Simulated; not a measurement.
# Nudged elastic band run: B9H2SN9

input.yaml

```yaml
crystal:
  lattice:
    - [7.53, 0.0, 0.0]
    - [-3.765, 6.521171, 0.0]
    - [0.0, 0.0, 12.0]
  atoms:
    - { symbol: B, position: [-0.02138798, -0.0127906, 0.07304806] }
    - { symbol: "N", position: [0.20066281, 0.09853883, 0.07318993] }
    - { symbol: B, position: [-0.02148012, 0.32110183, 0.0731684] }
    - { symbol: "N", position: [0.20066631, 0.43189944, 0.07336065] }
    - { symbol: B, position: [-0.02155272, 0.65411585, 0.07302896] }
    - { symbol: "N", position: [0.20066404, 0.76521292, 0.07308728] }
    - { symbol: B, position: [0.31178539, -0.01257445, 0.07313569] }
    - { symbol: "N", position: [0.53399146, 0.09856529, 0.0727297] }
    - { symbol: B, position: [0.31183487, 0.32072587, 0.07327332] }
    - { symbol: "N", position: [0.53402282, 0.43190206, 0.07320267] }
    - { symbol: B, position: [0.31146698, 0.65405017, 0.07316077] }
    - { symbol: "N", position: [0.53396617, 0.76519204, 0.07366771] }
    - { symbol: B, position: [0.64488474, -0.01233685, 0.07307425] }
    - { symbol: "N", position: [0.86736888, 0.09859085, 0.07368676] }
    - { symbol: B, position: [0.64513263, 0.32077522, 0.07314232] }
    - { symbol: "N", position: [0.8673481, 0.43189632, 0.07309241] }
    - { symbol: B, position: [0.64534802, 0.653959, 0.07305744] }
    - { symbol: "N", position: [0.86736544, 0.76519582, 0.07254486] }
    - { symbol: S, position: [0.71107668, 0.92204319, 0.35805196] }
    - { symbol: H, position: [0.83546631, 1.05168714, 0.27770619] }
    - { symbol: H, position: [0.58033876, 0.79644796, 0.27842347] }
basis:
  ecutwfc: 420.0
kpoints:
  mp_grid: { grid: [2, 2, 1] }
hamiltonian:
  xc: lda
scf:
  occupations: { method: gaussian, width: 0.05 }
  lower_state_search: "off"
neb:
  images: 5
  f_tol: 0.05
  initial_path: idpp
  max_iterations: 34
  spring: { min: 2.0, max: 10.0 }
  final_atoms:
    - { symbol: B, position: [0.01710338, 0.02313588, 0.07862309] }
    - { symbol: "N", position: [0.23825157, 0.13374505, 0.08129065] }
    - { symbol: B, position: [0.02353948, 0.35188526, 0.07726267] }
    - { symbol: "N", position: [0.23675974, 0.46453705, 0.08854744] }
    - { symbol: B, position: [0.0234845, 0.70081073, 0.0769842] }
    - { symbol: "N", position: [0.23670478, 0.80143798, 0.08802597] }
    - { symbol: B, position: [0.34747926, 0.02131906, 0.08614759] }
    - { symbol: "N", position: [0.57136837, 0.13368476, 0.08431073] }
    - { symbol: B, position: [0.34746447, 0.35537902, 0.08634764] }
    - { symbol: "N", position: [0.57136434, 0.4668538, 0.08441244] }
    - { symbol: B, position: [0.35208475, 0.69081098, 0.12209238] }
    - { symbol: "N", position: [0.57521852, 0.80216795, 0.08401262] }
    - { symbol: B, position: [0.68252221, 0.02014397, 0.08069701] }
    - { symbol: "N", position: [0.90565395, 0.13339683, 0.07564941] }
    - { symbol: B, position: [0.67260928, 0.35089213, 0.07973368] }
    - { symbol: "N", position: [0.90512246, 0.46711956, 0.05655403] }
    - { symbol: B, position: [0.68251348, 0.69154875, 0.08069151] }
    - { symbol: "N", position: [0.90561862, 0.80142658, 0.07553847] }
    - { symbol: S, position: [0.38707082, 0.70925078, 0.2846354] }
    - { symbol: H, position: [0.90277928, 0.46570681, -0.03019677] }
    - { symbol: H, position: [0.18630636, 0.60996121, 0.31447311] }
  order_check: true
```

Run as:

```bash
$ dft run input.yaml --threads 1 --pin off --max-ram 3072MiB --backend cpu --events-out ev --progress --plain --runs-dir out
```

Output, in part (warnings, iteration lines):

```
NEB end point (image 0): max|allowed force component| = 2.425e-2 eV/Å (the criterion of neb.relax_end_points is 1.000e-2)
NEB iter   1: max|band force component| = 1.114e1 eV/Å  barrier→ = 20.9209 eV  barrier← = 19.0952 eV  Δτ_max = 0.2000 Å  (84 SCF iters)
NEB iter   2: max|band force component| = 7.757e0 eV/Å  barrier→ = 14.1072 eV  barrier← = 12.2815 eV  Δτ_max = 0.2000 Å  (62 SCF iters)
NEB iter   3: max|band force component| = 5.259e0 eV/Å  barrier→ = 9.8936 eV  barrier← = 8.0679 eV  Δτ_max = 0.2000 Å  (58 SCF iters)
NEB iter   4: max|band force component| = 4.895e0 eV/Å  barrier→ = 7.0632 eV  barrier← = 5.2375 eV  Δτ_max = 0.2000 Å  (57 SCF iters)
NEB iter   5: max|band force component| = 4.107e0 eV/Å  barrier→ = 5.7837 eV  barrier← = 3.9580 eV  Δτ_max = 0.2000 Å  (55 SCF iters)
NEB iter   6: max|band force component| = 3.522e0 eV/Å  barrier→ = 4.6959 eV  barrier← = 2.8702 eV  Δτ_max = 0.2000 Å  (51 SCF iters)
NEB iter   7: max|band force component| = 3.081e0 eV/Å  barrier→ = 4.3044 eV  barrier← = 2.4787 eV  Δτ_max = 0.2000 Å  (45 SCF iters)
NEB iter   8: max|band force component| = 2.388e0 eV/Å  barrier→ = 4.0245 eV  barrier← = 2.1987 eV  Δτ_max = 0.2000 Å  (44 SCF iters)
[... lines left out ...]
NEB iter  34: max|band force component| = 5.616e-1 eV/Å  barrier→ = 3.3090 eV  barrier← = 1.4833 eV  Δτ_max = 0.0311 Å  (33 SCF iters)
Error: NEB band did not converge after 34 iterations: max|band force component| = 5.62e-1 eV/Å (threshold 5.0e-2); raise `neb.max_iterations` in a new run, which can start from the last band evaluated (`neb.initial_path`, with `crystal.atoms` and `neb.final_atoms` set to its first and last images), …
```

It did not converge within its limit. The band didn't meet its force threshold, so its energies are provisional: the largest band force was still 0.56 eV/Å, and over the last iterations the top moved between 3.31 and 3.33 eV. Neighbouring images lie up to 3.8 Å apart, so the band is torn or far too coarse. Limits of this set-up: coarse k mesh, slab without dipole correction, no dispersion correction for a molecule that may bind weakly.

Final band (atoms are numbered from 1 in the order of the input):

```
image  path coordinate (Å)  energy (eV)  S19–H20 (Å)  B11–S19 (Å)  N16–H20 (Å)
    0                 0.00         0.00         1.36         4.33         3.69
    1                 3.76         2.02         1.76         2.84         3.88
    2                 6.58         2.20         3.15         2.01         2.59
    3                 9.39         1.88         3.80         1.98         1.04
    4                10.58         3.31         4.03         1.96         1.02
    5                11.76         3.31         4.65         1.96         1.03
    6                12.95         1.83         4.92         1.96         1.04
```

Time of the run: 18 min on 1 thread of Arm Neoverse V2, with other jobs on the host, peak memory 0.95 GiB.
